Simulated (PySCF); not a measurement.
C11H11N.
SMILES: `C=CC1=C([C@@H](C)C#N)C(=C)C1=C`

Jobs on this species (23 atoms, 84 electrons) with PySCF (density fitting). Hardware of each: an Arm Neoverse N1 with one thread, no GPU (shared host). Other jobs ran on the host; a repeat could differ by tens of per cent or more. Peak memory is the resident size of the whole Python process, interpreter and libraries included.

```json
{"level and settings": "PBE0/pcSseg-1, IEF-PCM dichloromethane", "work": "shieldings, ring-centre shieldings, charges and field gradients", "basis functions": "259", "SCF cycles": "?", "wall time": "?", "peak memory": "?"}
{"level and settings": "PBE0/pcSseg-1, IEF-PCM dimethylsulfoxide", "work": "shieldings, ring-centre shieldings", "basis functions": "259", "SCF cycles": "14", "wall time": "1.8 min", "peak memory": "1.4 GiB"}
{"level and settings": "PBE0-D3(BJ)/def2-SVP, grid level 1", "work": "geometry optimisation from a GFN2-xTB start shaken at random", "basis functions": "223", "SCF cycles": "88", "wall time": "9.5 min", "peak memory": "0.93 GiB"}
```

Q: Fill in the missing figures.

A: 
- PBE0/pcSseg-1, IEF-PCM dichloromethane; shieldings, ring-centre shieldings, charges and field gradients: 2.2 min, 1.4 GiB, 14 SCF cycles

Q: What do all jobs in the table cost together?

A: About 14 min; the longest takes about 70 % of that, and about 5.3 times as long as the shortest.
